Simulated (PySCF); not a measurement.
What does the PBE0-D3(BJ)/def2-SVP structure of In(NHMe2)Cl3 (`C[NH](C)->[In]([Cl])([Cl])[Cl]`) look like in three dimensions?

Z-matrix in Å and degrees, rows numbered from 1:
```
In
N   1  2.2826
C   2  1.4661  1  109.64
C   2  1.4666  1  109.46  3  -125.32
H   2  1.0215  1  105.54  3   117.54
H   3  1.0987  2  109.14  1    58.07
H   3  1.0995  2  108.62  1   -59.96
H   3  1.1021  2  111.53  1   179.61
H   4  1.1022  2  111.49  1  -179.46
H   4  1.0987  2  109.12  1   -57.94
H   4  1.0994  2  108.68  1    60.04
Cl  1  2.3517  2  100.03  3   -56.02
Cl  1  2.3480  2   99.07  3  -178.26
Cl  1  2.3532  2   96.22  3    64.15
```

N2 (nitrogen bonded to 2 C, In and H) is distorted tetrahedral (angles from 105.5° to 113.7°). Of the pairs four or more bonds apart, H11···Cl14 is among the closest relative to their van der Waals radii: 2.99 Å, 101 % of the sum of Bondi's values. In1 (indium bonded to 3 Cl and N) has angles from 96.2° to 119.4°.

Computed with PySCF, PBE0-D3(BJ)/def2-SVP geometry optimisation, gas phase, def2 core potentials past Kr.

Point group: near Cs, missed by 0.08 Å at most; the miss may be what the optimiser left on a soft mode. Not checked by PBE0-D3(BJ)/def2-SVP frequencies.

The PBE0-D3(BJ)/def2-SVP geometry optimisation behind this (14 atoms in its input) took 85 s on one thread of AMD EPYC 9R45, with a peak memory of 0.67 GiB. The host was shared with other jobs.
